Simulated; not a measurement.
The gradient vanishes at this geometry of [SbFCl]+ (point group C∞v).

```xyz
3

Sb     0.0000     0.0000     0.1389
F      0.0000     0.0000     2.0894
Cl     0.0000     0.0000    -2.2283
```
Charge +1, spin multiplicity 1.

Question: Is this stationary point a minimum or a saddle point for PBE/def2-TZVP with def2 ECPs, restricted? Give the evidence from the Hessian.

Answer: Saddle of order 2, 187i, 187i cm⁻¹. Harmonic wavenumbers (cm⁻¹): 187i, 187i, 353, 572. The lowest imaginary mode moves mainly F2. Stepping along it and relaxing lowers the energy by 38.4 kcal/mol: the bonds are kept, in a shape that is bent, 98° (that point against this one: Cl–Sb 2.26 against 2.37 Å; F–Sb 1.88 against 1.95 Å; sorted bond angles differing by up to 82°), and the point group is then Cs (minimum).
